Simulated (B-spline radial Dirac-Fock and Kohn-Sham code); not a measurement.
**Auger decay of the M2 hole in Th⁷⁺**

System: Th⁷⁺, 1s2 2s2 2p6 3s2 3p6 3d10 4s2 4p6 4d10 4f14 5s2 5p6 5d10 6s2 6p3.

Level of theory: a relativistic independent-particle model: LDA orbitals of the hole state, radiative multipoles to third order, Auger rates from the Coulomb interaction with a continuum orbital, Dirac-Fock energies; an atomic code on a B-spline grid. Kinetic energies are configuration averages from the vacuum level; the two-hole energies are estimated from single-hole states.

```tsv
transition	kinetic energy (eV)	width (meV)	share (%)
M2-M4N2	21.53	828	5.9
M2-M5N2	179.6	927	6.6
M2-M4N3	228.9	617	4.4
M2-M3N6	297.5	487	3.5
M2-M3N7	308.0	407	2.9
M2-M4N4	484.3	282	2.0
M2-M4N5	521.3	418	3.0
M2-M4N6	859.8	2630	18.7
M2-M4N7	867.6	4130	29.3
M2-M4O1	925.3	196	1.4
M2-M4O2	–	159	1.1
M2-N2N3	2553.4	147	1.0
M2-N2N4	2812.1	151	1.1
M2-N2N5	2844.8	237	1.7
M2-N2N7	3189.6	161	1.1
M2-N6N7	4023.3	167	1.2
```

A dash stands for an energy that rests on an unreliable hole state.

Coster-Kronig rates are the weakest part of this model and often come out 1.5 to 2.5 times too large. The listed channels hold 85 % of the non-radiative rate. Summed by principal shells, of 14.1 eV in all: MMN 79.7 %, MNN 9.3 %, MMO 7.5 %, MNO 2.3 %, MMP 0.9 %.

Values without a named source are computed, but for edge energies of neutral atoms, which are taken from tables.
